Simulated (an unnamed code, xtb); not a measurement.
One start relaxed at several levels (xtb for GFN2-xTB, else the unnamed code in def2-TZVP; the unnamed code runs unrestricted): B5, start arrangement: linear chain.

```xyz
5

B     -1.0835    -2.2967    -2.4175
B     -0.5417    -1.1483    -1.2087
B      0.0000     0.0000     0.0000
B      0.5417     1.1483     1.2087
B      1.0835     2.2967     2.4175
```
Charge 0, spin multiplicity 2.

Bonds are judged by distance (1.2 times the sum of covalent radii, 1.32 for bridging hydrogen, 1.5 where pieces are held stiffly; atoms across a flat four-ring of two O, N, S or halogen bridges, and doubly bridged s-block atoms, are not joined).

The multiplicity alone is fixed; the levels may sit in different spatial states.

```json
[
 {"level": "GFN2-xTB", "first stationary point": "minimum", "lowering from it (kcal/mol)": "0.0", "final structure": "network as at the start; a linear chain B–B–B–B–B", "point group": "D∞h", "B–B bonds (Å)": "1.428 to 1.518", "lowest mode (cm⁻¹)": "93", "rough cost (core-s, shared machine)": "-"},
 {"level": "PBE0-D3(BJ)", "first stationary point": "minimum", "lowering from it (kcal/mol)": "0.0", "final structure": "network as at the start; a linear chain B–B–B–B–B", "point group": "C∞v (only roughly D∞h: the two central bonds differ, dipole 0.19 D)", "B–B bonds (Å)": "1.528 to 1.567", "lowest mode (cm⁻¹)": "83", "rough cost (core-s, shared machine)": "1000"}
]
```

The multiplicity was held at 2; other spin states were not compared, and one may lie lower.
GFN2-xTB: Another start of this set ends 51.4 kcal/mol lower at this level (planar, 5 bonds (5 B with 2 neighbours); C2v).
GFN2-xTB: This xTB method has no spin polarisation; the multiplicity only sets the occupations.
PBE0-D3(BJ): Another start of this set ends 91.1 kcal/mol lower at this level (planar, 7 bonds (2 B with 2 neighbours, 2 B with 3 neighbours, 1 B with 4 neighbours); C2v).
PBE0-D3(BJ): This linear structure has bending modes that are not degenerate, as happens for one component of a Π or Δ state; one real determinant describes such a state only in part.
PBE0-D3(BJ): <S²> is 2.61 against 0.75 for a pure state, so the energy is that of a mixture of spin states.
